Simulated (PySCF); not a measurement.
A GIAO shielding run with PySCF 2.14 (density fitting, non-relativistic, gas phase) on `CC(C)[SiH2]CC(F)F`, C5H12F2Si:

```
$ OMP_NUM_THREADS=1 python probes_run.py task.json out

{"job": {"kind": "nmr", "xc": "PBE0", "basis": "pcSseg-1"}, "charge": 0, "multiplicity": 1}
C     -2.323023     1.265070    -0.043606
C     -1.307894     0.216280     0.401534
C     -1.783043    -1.176958    -0.009580
Si     0.415975     0.631303    -0.304602
C      1.680609    -0.664961     0.300237
C      3.073674    -0.209011    -0.030454
F      3.201299     0.061364    -1.356542
F      3.998102    -1.172566     0.233078
H     -2.022844     2.257075     0.283948
H     -3.307145     1.050079     0.370351
H     -2.407604     1.277689    -1.127648
H     -1.265199     0.243397     1.496465
H     -1.855369    -1.253445    -1.092350
H     -2.767847    -1.381978     0.408766
H     -1.099519    -1.944581     0.345198
H      0.392093     0.623191    -1.768643
H      0.845382     1.948185     0.189557
H      1.518755    -1.625152    -0.189369
H      1.626286    -0.828697     1.375137
H      3.382164     0.694394     0.515488
```

Hardware: 1 thread of an Arm Neoverse V1, shared host. The job also computes population analyses, field gradients.

(1) How large is the calculation?

(2) How long does it take, and how much memory does it need?

Answers

(1) 74 electrons, 203 basis functions and 1074 auxiliary functions.

(2) 39 s of wall time, with 12 SCF cycles and 4 response iterations; peak memory 0.93 GiB. Times on a shared host scatter by some tens of per cent.
